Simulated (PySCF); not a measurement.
Intended: CH$_{3}$Cl$_{2}$Ga (SMILES [CH3][Ga]([Cl])[Cl]), singlet, at a GFN2-xTB geometry (such geometries of metal compounds can be far from the true shape), CAMB3LYP/6-31G (PySCF).

PySCF was given this input:
```python
from pyscf import gto, scf, dft

mol = gto.M(
    atom='''
Ga    0.19767640   -0.07210498    0.12893448
Cl   -1.50828071   -1.28159531   -0.04880070
Cl    0.11921363    1.78760409   -0.84099158
C     1.84271928   -0.67145363    1.17580270
H     2.27310260    0.18063391    1.70408060
H     2.59149747   -1.06673279    0.48567305
H     1.56525637   -1.45207418    1.88492977
''',
    basis='6-31g',
    verbose=4,
)

mf = dft.RKS(mol)
mf.xc = 'camb3lyp'
mf.omega = 0
mf.kernel()
```

The log (banner, timings and long lists left out):

```
PySCF version 2.14.0

[INPUT] verbose = 4
[INPUT] num. atoms = 7
[INPUT] num. electrons = 74
[INPUT] charge = 0
[INPUT] spin (= nelec alpha-beta = 2S) = 0
[INPUT] symmetry False subgroup None
[INPUT] Mole.unit = angstrom
[INPUT] Symbol           X                Y                Z      unit          X                Y                Z       unit  Magmom
[INPUT]  1 Ga     0.197676400000  -0.072104980000   0.128934480000 AA    0.373554257290  -0.136258664417   0.243650855213 Bohr   0.0
[INPUT]  2 Cl    -1.508280710000  -1.281595310000  -0.048800700000 AA   -2.850237460865  -2.421864138427  -0.092219957687 Bohr   0.0
[INPUT]  3 Cl     0.119213630000   1.787604090000  -0.840991580000 AA    0.225281111015   3.378082149252  -1.589243759265 Bohr   0.0
[INPUT]  4 C      1.842719280000  -0.671453630000   1.175802700000 AA    3.482234763656  -1.268863466045   2.221945079524 Bohr   0.0
[INPUT]  5 H      2.273102600000   0.180633910000   1.704080600000 AA    4.295541367037   0.341348618709   3.220245628185 Bohr   0.0
[INPUT]  6 H      2.591497470000  -1.066732790000   0.485673050000 AA    4.897220470803  -2.015832821193   0.917789050582 Bohr   0.0
[INPUT]  7 H      1.565256370000  -1.452074180000   1.884929770000 AA    2.957905854031  -2.744022512752   3.562001029339 Bohr   0.0

nuclear repulsion = 428.542575138173
number of shells = 36
number of NR pGTOs = 216
number of NR cGTOs = 68
basis = 6-31g
ecp = {}

******** <class 'pyscf.dft.rks.RKS'> ********
method = RKS
initial guess = minao
damping factor = 0
level_shift factor = 0
DIIS = <class 'pyscf.scf.diis.CDIIS'>
diis_start_cycle = 1
diis_space = 8
diis_damp = 0
SCF conv_tol = 1e-09
SCF conv_tol_grad = None
SCF max_cycles = 50
direct_scf = True
direct_scf_tol = 1e-13
XC library pyscf.dft.libxc version 7.1.2
    S. Lehtola, C. Steigemann, M. J. T. Oliveira, and M. A. L. Marques,  SoftwareX 7, 1–5 (2018)
XC functionals = camb3lyp
    T. Yanai, D. P. Tew, and N. C. Handy,  Chem. Phys. Lett. 393, 51 (2004)
radial grids:
    Treutler-Ahlrichs [JCP 102, 346 (1995); DOI:10.1063/1.469408] (M4) radial grids

becke partition: Becke, JCP 88, 2547 (1988); DOI:10.1063/1.454033
pruning grids: <function nwchem_prune>
grids dens level: 3
symmetrized grids: False
atomic radii adjust function: <function treutler_atomic_radii_adjust>
small_rho_cutoff = 0
Set gradient conv threshold to 3.16228e-05
Initial guess from minao.
tot grids = 102208
init E= -2940.68822041679
  HOMO = -0.510181656527693  LUMO = -0.195893441732012  gap/eV = 8.55222
cycle= 1 E= -2941.27596212121  delta_E= -0.588  |g|= 0.956  |ddm|= 3.05
  HOMO = -0.43759950319497  LUMO = -0.0609016837884711  gap/eV = 10.25047
cycle= 2 E= -2941.38846186554  delta_E= -0.112  |g|= 0.517  |ddm|= 1.24
  HOMO = -0.483454938308817  LUMO = -0.0654662071171148  gap/eV = 11.37405
cycle= 3 E= -2941.41927524718  delta_E= -0.0308  |g|= 0.0293  |ddm|= 0.322
  HOMO = -0.484741651521785  LUMO = -0.0618267222933997  gap/eV = 11.50810
cycle= 4 E= -2941.41950152895  delta_E= -0.000226  |g|= 0.00942  |ddm|= 0.0572
  HOMO = -0.483635027431084  LUMO = -0.0605009164393864  gap/eV = 11.51407
cycle= 5 E= -2941.41953331683  delta_E= -3.18e-05  |g|= 0.00085  |ddm|= 0.0194
  HOMO = -0.483903780484844  LUMO = -0.0606806087927256  gap/eV = 11.51649
cycle= 6 E= -2941.41953394511  delta_E= -6.28e-07  |g|= 0.000451  |ddm|= 0.0034
  HOMO = -0.483851698699436  LUMO = -0.0606422670809308  gap/eV = 11.51612
cycle= 7 E= -2941.4195340192  delta_E= -7.41e-08  |g|= 8.18e-05  |ddm|= 0.000603
  HOMO = -0.483855550061606  LUMO = -0.0606328044720748  gap/eV = 11.51648
cycle= 8 E= -2941.41953402622  delta_E= -7.02e-09  |g|= 1.71e-05  |ddm|= 0.000315
  HOMO = -0.483856792731816  LUMO = -0.0606362098508151  gap/eV = 11.51642
cycle= 9 E= -2941.41953402643  delta_E= -2.06e-10  |g|= 1.22e-06  |ddm|= 5.12e-05
  HOMO = -0.483856525998023  LUMO = -0.0606359604326268  gap/eV = 11.51642
Extra cycle  E= -2941.41953402642  delta_E= 5.46e-12  |g|= 4.84e-07  |ddm|= 2.9e-06
converged SCF energy = -2941.41953402642
```

Task: Why isn't this the intended calculation, and what should change?

Result: mf.omega = 0 was set on a range-separated functional. The run ends without an error, but with the wrong result: -2941.41953 Eh against -2884.97649 Eh for the correct input (-56.44 Eh). Mend: drop the line.
```diff
 mf.xc = 'camb3lyp'
-mf.omega = 0
 mf.kernel()
```
